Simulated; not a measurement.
Family: M6O4(OH)4(formate)12 clusters. Gas-phase values, no solvent. Each species was relaxed from one start; no search for lower structures was made at this level. Multiplicities of some members were assumed. In the def2 sets, heavy atoms carry core potentials.

The HOMO from two functionals at the same geometries (PBE-D3(BJ)/def2-SVP), both: PBE-D3(BJ)/def2-SVP and PBE0-D3(BJ)/def2-SVP.

```
species                   PBE0-D3(BJ)/def2-SVP (eV)
------------------------  -------------------------
Zr6 (Zr6O4(OH)4(HCO2)12)                      -8.08
Hf6 (Hf6O4(OH)4(HCO2)12)                      -8.06
Zr3Hf3, Hf on one face                        -8.07
Zr5Ti                                         -8.05
Zr4Hf2, Hf opposite                           -8.07
```

Q: What does PBE-D3(BJ)/def2-SVP give for each?

A: 
- Zr6 (Zr6O4(OH)4(HCO2)12): -6.55
- Hf6 (Hf6O4(OH)4(HCO2)12): -6.53
- Zr3Hf3, Hf on one face: -6.54
- Zr5Ti: -6.51
- Zr4Hf2, Hf opposite: -6.54
Over these rows, drawn at random from the members with no instability flagged (it was tested for open shells, ions and some series alone), PBE minus PBE0-D3(BJ): mean +1.53 eV, from +1.53 eV to +1.54 eV.
